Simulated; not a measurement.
Computed with an electronic-structure code on PBE0-D4/def2-TZVP structures; ΔE is electronic, products minus reactants. CCSD(T)/CBS is extrapolated from def2-TZVPP and def2-QZVPP, frozen cores. Each species was taken in one conformer, which may not be the lowest.

Consider the ligand exchange at the Si–C bond: `N#C[SiH](F)F` + NH₃ → `N[SiH](F)F` + `C#N`.

```csv
level,ΔE (kcal/mol)
SCS-MP2/def2-TZVPP,-10.3
HF/CBS(def2),-12.3
CCSD/cc-pV(T+d)Z,-11.3
MP2/CBS(cc),-11.2
```

What does CCSD(T)/CBS give? (Estimate.)

The program gave: -11.2 kcal/mol. The listed levels differ from it by 0.9, -1.1, -0.1, 0.0 kcal/mol.

What do rigid-rotor, harmonic-oscillator terms from PBE0-D4/def2-TZVP frequencies (298.15 K, 1 bar) make of the CCSD(T)/CBS value? (Best estimate.)

The calculation gave: ΔZPE = -0.4 kcal/mol, ΔH = -11.9 kcal/mol, ΔS = 1 J/(mol·K), ΔG = -11.9 kcal/mol.

Largest T1 diagnostic among the species: 0.014.

From PBE to PBE0 (25 % exact exchange), in def2-TZVPP and without D4, ΔE moves by −1.1 kcal/mol. Leaving LDA and LC-ωPBE aside and taking each functional with its dispersion term where it has one, the values, not all of them listed here, spread over 2.7 kcal/mol, from CAM-B3LYP-D4 to revPBE-D4. LDA lies −2.7 kcal/mol from PBE without D4.

CCSD(T)/CBS has its own doubt, a few kJ/mol and more with outer-core shells, so smaller differences from it don't rank the levels.

Wall times of runs on species here (3 to 7 atoms): revPBE-D4/def2-TZVPP single point (4 runs), 0.25 to 3 s each; CAM-B3LYP-D4/def2-TZVPP single point (4 runs), 0.4 to 3.8 s each; LC-wPBE/def2-TZVPP single point (3 runs), 0.75 to 3.5 s each; PBE0-D4/def2-TZVP vibrational analysis (4 runs), 3.6 s to 2 min each. They ran on 2 threads of AMD EPYC 7R13 (where recorded). Some hosts were shared, so the times are rough. The program was a development build.
